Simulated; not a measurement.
The francium ion Fr7+, configuration [Hg] (the NIST ground configuration). All-electron calculation, scalar-relativistic Kohn-Sham, LDA (Slater exchange, VWN5 correlation), spin-polarised, spherical densities, finite nucleus; Fermi nuclear charge, rms radius 5.6951 fm. Program: a radial shooting solver on a logarithmic mesh with Libxc functionals.

Radial electron density D(r) = 4 pi r^2 rho(r):

```
   r/bohr * D(r) (the largest magnitude, 168, reaches the edge; | marks zero)
0.0005789 | *
0.0007783 |   *
 0.001038 |     *
 0.001396 |       *
 0.001861 |           *
 0.002503 |                *
 0.003338 |                      *
 0.004488 |                             *
 0.005985 |                                   *
 0.008047 |                                       *
  0.01073 |                                       *
  0.01443 |                                     *
  0.01925 |                                   *
  0.02588 |                                       *
  0.03451 |                                                *
   0.0464 |                                                      *
  0.06189 |                                                *
  0.08321 |                                          *
    0.111 |                                                 *
   0.1492 |                                                *
    0.199 |                                *
   0.2676 |                                *
   0.3569 |                                  *
   0.4798 |                   *
   0.6399 |          *
   0.8603 |        *
    1.147 |    *
    1.543 | *
    2.058 *
    2.767 *
     3.69 *
```

D(r) has 4 maxima, at r = 0.00952, 0.0457, 0.127, 0.319 bohr, and minima at 0.0189, 0.0812, 0.228 bohr, inside which lie 1.87, 10.93, 30.08 electrons.

Time and hardware: the run behind this took 12 s (wall time) on one thread (processor not recorded).
